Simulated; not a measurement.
Results of a calculation; reference values are marked as such.
The protactinium ion Pa12+, 79 electrons, occupied as [Xe] 4f14 5d10 6s1.

Code: a radial shooting solver on a logarithmic mesh with Libxc functionals. Model: scalar-relativistic Kohn-Sham, LB94 model potential, spin-polarised, spherical densities, finite nucleus; open shells are filled with parallel spins first (spin-orbit coupling, left out, can overturn this in heavy ions); Fermi nuclear charge, rms radius 5.6995 fm.

Energy parts (hartree):
part                   energy
kinetic            31834.0814
electron-nucleus  -68143.2095
Hartree             9609.5564
(The LB94 potential has no energy functional, so no total or exchange-correlation energy is given.)

Orbitals (lengths in bohr, moments of r in powers of bohr; r(max) is where P^2 peaks):
orbital  occ.  eigenvalue (hartree)    r(max)
1s up       1             -4168.400  0.008283
1s down     1             -4168.395  0.008283
2s up       1             -782.7060   0.04908
2s down     1             -782.7033   0.04908
2p up       3             -654.4693   0.04180
2p down     3             -654.4674   0.04180
3s up       1             -202.4070    0.1389
3s down     1             -202.4049    0.1389
3p up       3             -166.6941    0.1413
3p down     3             -166.6923    0.1413
3d up       5             -135.0395    0.1154
3d down     5             -135.0378    0.1154
4s up       1             -56.40703    0.3097
4s down     1             -56.40483    0.3097
4p up       3             -44.76746    0.3305
4p down     3             -44.76586    0.3305
4d up       5             -32.80485    0.3339
4d down     5             -32.80332    0.3339
4f up       7             -20.05776    0.2902
4f down     7             -20.05604    0.2902
5s up       1             -17.72101    0.6418
5s down     1             -17.71962    0.6419
5p down     3             -14.06934    0.7134
5p up       3             -14.06457    0.7128
5d down     5             -10.16378    0.8067
5d up       5             -10.14926    0.8053
6s down     0              -7.87256     1.290
6s up       1              -7.84148     1.290

The highest occupied level is 6s up at -213.38 eV. The configuration is held as typed, so some empty levels lie below it. Spin moment in Bohr magnetons: 1. The spin density at the nucleus is 1839 e/bohr^3 (1s 8, 2s 2, 3s 1, 4s 2, 5s 9, 6s 1817). Summed over all electrons, <r^2> = 20.68 bohr^2, which gives a Langevin (diamagnetic) susceptibility term of -16.4 x 10^-6 cm^3/mol.

The calculation behind this needed 0.28 s (wall time) on one thread (processor not recorded).
